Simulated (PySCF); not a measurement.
**Löwdin shares of the frontier orbitals**

Compound: C6H13B.
Z-matrix (Å and degrees, PBE0-D3(BJ)/def2-SVP geometry), rows numbered from 1:
```
C 
C   1  1.3392
C   2  1.5008  1  121.75
C   2  1.4992  1  122.72  3  -178.49
B   4  1.5857  2  117.72  1    96.01
C   5  1.5703  4  120.32  2   -13.60
C   5  1.5724  4  118.70  2   167.37
H   1  1.0940  2  121.45  3  -179.02
H   1  1.0934  2  121.42  3     0.96
H   3  1.0988  2  112.10  1    -3.86
H   3  1.1034  2  110.51  1   116.96
H   3  1.1031  2  111.20  1  -125.26
H   4  1.1090  2  110.63  1   -21.46
H   4  1.1058  2  111.34  1  -137.13
H   6  1.0994  5  115.22  4  -174.52
H   6  1.1039  5  109.52  4   -50.85
H   6  1.1046  5  109.52  4    62.78
H   7  1.1003  5  115.33  4    10.46
H   7  1.1074  5  106.47  4  -108.46
H   7  1.1022  5  112.33  4   136.97
```

Method: TDDFT PBE0/def2-SVPD, vertical, gas phase, core orbitals frozen in the response in PySCF.

Kohn–Sham orbitals with the atoms that hold most of them (Löwdin shares over 4%, at most four atoms; ? is withheld):

| orbital | ε (eV) | atoms |
| --- | --- | --- |
| HOMO-3 | -9.66 | C2 18%, C3 18%, C4 13%, C1 12% |
| HOMO-2 | -8.83 | C4 22%, B5 19%, C6 17%, C2 8% |
| HOMO-1 | -8.57 | C7 24%, B5 22%, C6 18%, C4 7% |
| HOMO | -6.77 | ? |
| LUMO | ? | ? |
| LUMO+1 | 0.32 | B5 37%, C7 6%, C6 6%, C3 5% |
| LUMO+2 | 0.48 | C2 28%, C1 26%, H8 7%, H9 6% |

Problem. Give the leading atoms of the LUMO.

Solution. B5 (bonded to 3 C) 42%; C6 (bonded to B and 3 H) 12%; C7 (bonded to B and 3 H) 12%; C4 (bonded to B, C and 2 H) 12%. By element: boron 42%, carbon 35% or more.

Problem. Which atoms hold the HOMO, and with what shares?

Solution. C1 (bonded to C and 2 H) 37%; C2 (bonded to 3 C) 29%; C4 (bonded to B, C and 2 H) 8%; B5 (bonded to 3 C) 5%. By element: carbon 74% or more, boron 5%.

Problem. What is the LUMO energy, and the HOMO–LUMO gap?

Solution. ε(LUMO) = -0.27 eV; the gap is 6.50 eV (0.2388 hartree).

Problem. The HOMO–LUMO gap is 6.50 eV. Where does the response calculation put the lowest singlet, and from which orbitals?

Solution. S1 is at 5.25 eV (f = 0.0002), 1.25 eV below the gap, made of HOMO→LUMO (97%). Without the coupling terms of the response equations the lowest excitation would equal the gap.

Problem. One configuration dominates each of S1, S2, S3 and S5. Which, and how do the shares of the two leading atoms of either orbital change from the occupied to the empty one?

Solution. 
- S1 (5.25 eV, f 0.0002), HOMO→LUMO (97%): C1 37% → at most 12%, C2 29% → at most 12%, B5 5% → 42%, C6 at most 6% → 12%
- S2 (6.12 eV, f 0.0017), HOMO→LUMO+1 (94%): C1 37% → at most 6%, C2 29% → at most 6%, B5 5% → 37%, C7 at most 6% → 6%
- S3 (6.48 eV, f 0.0044), HOMO-1→LUMO (93%): C7 24% → 12%, B5 22% → 42%, C6 18% → 12%
- S5 (6.88 eV, f 0.0011), HOMO-2→LUMO (92%): C4 22% → 12%, B5 19% → 42%, C6 17% → 12%

One conformer stands for the species.

Cost: the TDDFT PBE0/def2-SVPD run behind this (20 atoms in its input) took 2.4 min (wall time) on one thread (processor not recorded).
